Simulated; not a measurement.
The numbers below are computed, except where a source is named.
All-electron atom: Nb25+ in [Ne] 3s1.5 3p4 4s0.5 (fractional occupations, a model configuration). Level of theory: Dirac Kohn-Sham, PBE, spin-unpolarised, spherical densities, finite nucleus; open shells fill j = l - 1/2 first; Fermi nuclear charge, rms radius 4.324 fm (a radial shooting solver on a logarithmic mesh with Libxc functionals).

Radial electron density D(r) = 4 pi r^2 rho(r):

```
   r/bohr * D(r) (the largest magnitude, 59.8, reaches the edge; | marks zero)
 0.002521 |   *
 0.003205 |    *
 0.004074 |       *
 0.005179 |           *
 0.006584 |               *
  0.00837 |                     *
  0.01064 |                            *
  0.01353 |                                    *
   0.0172 |                                          *
  0.02186 |                                              *
  0.02779 |                                               *
  0.03533 |                                            *
  0.04491 |                                        *
  0.05664 |                                       *
    0.072 |                                             *
  0.09153 |                                                    *
   0.1164 |                                                      *
   0.1479 |                                            *
    0.188 |                           *
    0.239 |                 *
   0.3039 |                 *
   0.3863 |                *
   0.4911 |         *
   0.6243 |   *
   0.7936 |*
    1.009 *
    1.283 *
     1.63 *
```

D(r) has 3 maxima, at r = 0.0254, 0.107, 0.329 bohr, and minima at 0.0519, 0.265 bohr, inside which lie 2.08, 10.57 electrons.

Run time: the calculation behind this took 0.07 s (wall time) on one thread (processor not recorded).
